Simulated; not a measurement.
Correlation energies from several functionals, in hartree. Species: Sr [Kr] 5s2; Be2+ [He]; Sc17+ [He] 2s2. Method: non-relativistic Kohn-Sham, PBE, spin-polarised, spherical densities, point nucleus; computed with a radial shooting solver on a logarithmic mesh with Libxc functionals. Every spin shell is full or empty, so the densities are truly spherical. Functionals are evaluated on that one density, not self-consistently.

| functional | Sr | Be2+ | Sc17+ |
|---|---|---|---|
| PW92 | -3.4411 | -0.15007 | -0.41984 |
| PBEsol | -2.1136 | -0.058148 | -0.13795 |
| LYP | -1.8350 | -0.049242 | -0.13869 |
| PW91 | -2.0057 | -0.053036 | -0.13929 |
| TPSS | -1.8531 | -0.046598 | -0.11191 |
| revTPSS | -1.8827 | -0.049116 | -0.11542 |
| SCAN | -1.8560 | -0.041501 | -0.11647 |
| r2SCAN | -1.8716 | -0.041501 | -0.11692 |

Cost: 3 timed runs behind this took 0.08 to 0.21 s of wall time each, on one thread (processor not recorded).
